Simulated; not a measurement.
Values are calculated unless marked as measured or tabulated.
Species: Pt21+. Configuration: [Ar] 3d10 4s2 4p5 4d10 4f11 5s1 (not the ground configuration).

Level of theory: scalar-relativistic Kohn-Sham, r2SCAN, spin-unpolarised, spherical densities, finite nucleus; meta-GGA in the generalised Kohn-Sham scheme; Fermi nuclear charge, rms radius 5.427 fm (a radial shooting solver on a logarithmic mesh with Libxc functionals).

Energy parts (hartree):
| part | energy |
|---|---|
| total | -18215.7282 |
| kinetic | 20326.2364 |
| electron-nucleus | -44058.8054 |
| Hartree | 5848.8982 |
| exchange-correlation | -332.0574 |

Orbitals (lengths in bohr, moments of r in powers of bohr; <r^-3> diverges for s and p1/2; r(90%) holds 90 % of the orbital's charge):
| orbital | occ. | eigenvalue (hartree) | <r> | <r^-3> | <r^2> | r(90%) |
|---|---|---|---|---|---|---|
| 1s | 2 | -2906.262 | 0.01715 | - | 0.0004063 | 0.0313 |
| 2s | 2 | -529.0456 | 0.07233 | - | 0.006199 | 0.112 |
| 2p | 6 | -461.3257 | 0.06521 | 24260 | 0.005200 | 0.106 |
| 3s | 2 | -140.5550 | 0.1867 | - | 0.03987 | 0.274 |
| 3p | 6 | -120.7316 | 0.1877 | 5551 | 0.04087 | 0.281 |
| 3d | 10 | -99.21936 | 0.1701 | 692.6 | 0.03387 | 0.264 |
| 4s | 2 | -45.90330 | 0.4084 | - | 0.1878 | 0.583 |
| 4p | 5 | -39.23459 | 0.4311 | 1389 | 0.2106 | 0.622 |
| 4d | 10 | -31.11927 | 0.4482 | 156.5 | 0.2306 | 0.662 |
| 4f | 11 | -22.12199 | 0.4532 | 33.06 | 0.2397 | 0.701 |
| 5s | 1 | -20.47958 | 0.8081 | - | 0.7262 | 1.13 |
| 5p | 0 | -18.12157 | 0.8676 | 403.3 | 0.8392 | 1.21 |
| 6s | 0 | -11.79823 | 1.359 | - | 2.052 | 1.87 |

The highest occupied level is 5s at -557.28 eV. The density falls to 0.001 e/bohr^3 at r = 1.59 bohr.

The run behind this took 0.17 s on one thread (processor not recorded).
